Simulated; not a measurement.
Reactions of Cl2GeH4OSSi, SMILES `O[SiH](Cl)[S][GeH2][Cl]`.

Program: an electronic-structure code. Geometries: PBE0-D4/def2-TZVP. ΔE: electronic, gas phase. CCSD(T)/CBS is the MP2 limit (def2-TZVPP, def2-QZVPP) plus CCSD(T) − MP2 in def2-TZVPP, frozen cores. This one scheme is used for every species. DFT in def2-TZVPP. B3LYP here is the variant with VWN-RPA as its local correlation; programs differ in this. No spin–orbit coupling; open shells (•) take unrestricted orbitals. For Ge outer-core shells are correlated without core-valence functions, which leaves a few kJ/mol of doubt a bond. Scalar relativity is left out up to krypton. Each species was taken in one conformer, which may not be the lowest.

| reaction | HF/CBS(def2) (eV) | B3LYP-D4 (eV) | MP2/CBS(def2) (eV) | CCSD(T)/CBS(def2) (eV) |
| --- | --- | --- | --- | --- |
| `O[SiH](Cl)[S][GeH2][Cl]` + GeH₄ → `[Cl][GeH2][GeH3]` + `O[SiH](S)Cl` | 0.24 | 0.28 | 0.34 | 0.28 |
| `O[SiH](Cl)[S][GeH2][Cl]` + CH₃OH → `CO[SiH](O)Cl` + `[SH][GeH2][Cl]` | -0.76 | -0.49 | -0.40 | -0.46 |
| `O[SiH](Cl)[S][GeH2][Cl]` + `C[SiH](O)O` → `[CH3][GeH2][Cl]` + `O[SiH](O)S[SiH](O)Cl` | -0.08 | -0.07 | -0.10 | -0.10 |
| `O[SiH](Cl)[S][GeH2][Cl]` → `[OH]`• + `Cl[SiH][S][GeH2][Cl]`• | 4.27 | 5.44 | 6.11 | 5.76 |
| `O[SiH](Cl)[S][GeH2][Cl]` + `C[SiH](O)O` → `C[Si@@H](O)O[Si@H](O)Cl` + `[SH][GeH2][Cl]` | -0.96 | -0.72 | -0.61 | -0.69 |
| `O[SiH](Cl)[S][GeH2][Cl]` + H₂ → `Cl[SiH2][S][GeH2][Cl]` + H₂O | 0.81 | 0.92 | 0.96 | 0.89 |
| `O[SiH](Cl)[S][GeH2][Cl]` + `C[SiH](O)Cl` → `O[Si@H](Cl)C[Si@H](O)Cl` + `[SH][GeH2][Cl]` | 0.52 | 0.51 | 0.58 | 0.52 |
| `O[SiH](Cl)[S][GeH2][Cl]` + `O[SiH2]O` → `[Cl][GeH3]` + `O[SiH](O)S[SiH](O)Cl` | -0.20 | -0.21 | -0.18 | -0.20 |
| `O[SiH](Cl)[S][GeH2][Cl]` + `N[SiH](F)Cl` → `F[SiH](Cl)[NH][GeH2][Cl]` + `O[SiH](S)Cl` | 0.27 | 0.39 | 0.40 | 0.35 |
| `O[SiH](Cl)[S][GeH2][Cl]` + CH₃SH → `C[S][GeH2][Cl]` + `O[SiH](S)Cl` | 0.01 | 0.05 | 0.06 | 0.04 |

Largest T1 diagnostic: 0.013, for `Cl[SiH][S][GeH2][Cl]`•.

Wall times of runs on species here (2 to 14 atoms): PBE0-D4/def2-TZVPP single point (24 runs), 0.05 to 24 s each on 2 to 4 threads, plus one NVIDIA H100 GPU for 6 of the runs; CCSD(T)/def2-QZVPP single point (6 runs), 0.15 to 87 s each on 2 to 4 threads; CCSD(T)/def2-TZVPP single point (24 runs), 0.1 s to 2.6 min each on 2 to 4 threads, plus one NVIDIA H100 GPU for 8 of the runs; PBE0-D4/def2-TZVP vibrational analysis (16 runs), 0.15 s to 2.5 min each on 2 to 4 threads. They ran on various AMD EPYC, Arm Neoverse and Intel Xeon processors (where recorded). Some hosts and some GPUs were shared, so the times are rough. The program was a development build.
